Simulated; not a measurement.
Reactions of AlH₇Si₂, SMILES `[AlH2][SiH2][SiH3]`.

Gas-phase electronic energies from the program, PBE0-D4/def2-TZVP geometries. CCSD(T)/CBS is the MP2 limit (def2-TZVPP, def2-QZVPP) plus CCSD(T) − MP2 in def2-TZVPP, frozen cores. This one scheme is used for every species. Functionals use def2-TZVPP. For As outer-core shells are correlated without core-valence functions, which leaves a few kJ/mol of doubt a bond. Scalar relativity is left out up to krypton. One conformer a species, not always the lowest.

```
                                                                                           reaction  CCSD(T)/CBS(def2) (eV)
                                       `[AlH2][SiH2][SiH3]` + `[ZnH2]` → `[AlH2][SiH2][ZnH]` + SiH₄                   -0.33
                                            `[AlH2][SiH2][SiH3]` + `BOB` → `BOB[SiH2][AlH2]` + SiH₄                       ?
`[AlH2][SiH2][SiH3]` + `O[Si@@H](Cl)N[Si@@H](O)Cl` → `[AlH2][SiH]([SiH3])Cl` + `O[SiH2]N[SiH](O)Cl`                       ?
                            `[AlH2][SiH2][SiH3]` + `COB1C=C1F` → `FC1=CB1[SiH3]` + `CO[SiH2][AlH2]`                    0.34
                              `[AlH2][SiH2][SiH3]` + `C=C=C=N` → `C=C=C=[N][AlH2]` + `[SiH3][SiH3]`                   -1.06
    `[AlH2][SiH2][SiH3]` + `F[SiH]([SiH3])O[SiH3]` → `[AlH2][SiH]([SiH3])O[SiH3]` + `F[SiH2][SiH3]`                    0.48
                                                `[AlH2][SiH2][SiH3]` + H₂O → `O[SiH2][AlH2]` + SiH₄                   -0.60
                  `[AlH2][SiH2][SiH3]` + `[SiH3]CB[AsH2]` → `[AlH2][SiH2]BC[SiH3]` + `[SiH3][AsH2]`                    0.11
                           `[AlH2][SiH2][SiH3]` + `C[SiH2]N` → `C[SiH2][NH][AlH2]` + `[SiH3][SiH3]`                       ?
                                  `[AlH2][SiH2][SiH3]` + `BNC=C` → `BN(C=C)[SiH2][SiH3]` + `[AlH3]`                   -0.13
```

Task: Fill in the missing values. (Best estimate.)

Result: Computed: `[AlH2][SiH2][SiH3]` + `BOB` → `BOB[SiH2][AlH2]` + SiH₄: +0.22 eV; `[AlH2][SiH2][SiH3]` + `O[Si@@H](Cl)N[Si@@H](O)Cl` → `[AlH2][SiH]([SiH3])Cl` + `O[SiH2]N[SiH](O)Cl`: +0.34 eV; `[AlH2][SiH2][SiH3]` + `C[SiH2]N` → `C[SiH2][NH][AlH2]` + `[SiH3][SiH3]`: -1.03 eV.

Largest T1 diagnostic: 0.017, for `BOB[SiH2][AlH2]`.

Wall-clock times of runs on species here (3 to 16 atoms): PBE0-D4/def2-TZVPP single point (28 runs), 0.2 to 12 s each on 2 to 4 threads, plus one NVIDIA H100 GPU for 3 of the runs; MP2/def2-QZVPP single point (22 runs), 4 to 36 s each on 2 to 4 threads, plus one NVIDIA H100 GPU for 3 of the runs; PBE0-D4/def2-TZVP relaxation (28 runs), 0.8 s to 3.1 min each on 2 to 4 threads, plus one NVIDIA H100 GPU for 3 of the runs; PBE0-D4/def2-TZVP vibrational analysis (23 runs), 0.8 s to 4.3 min each on 2 to 4 threads, plus one NVIDIA H100 GPU for one of the runs. They ran on various AMD EPYC, Arm Neoverse and Intel Xeon processors (where recorded). Some hosts and some GPUs were shared, so the times are rough. The program was a development build.
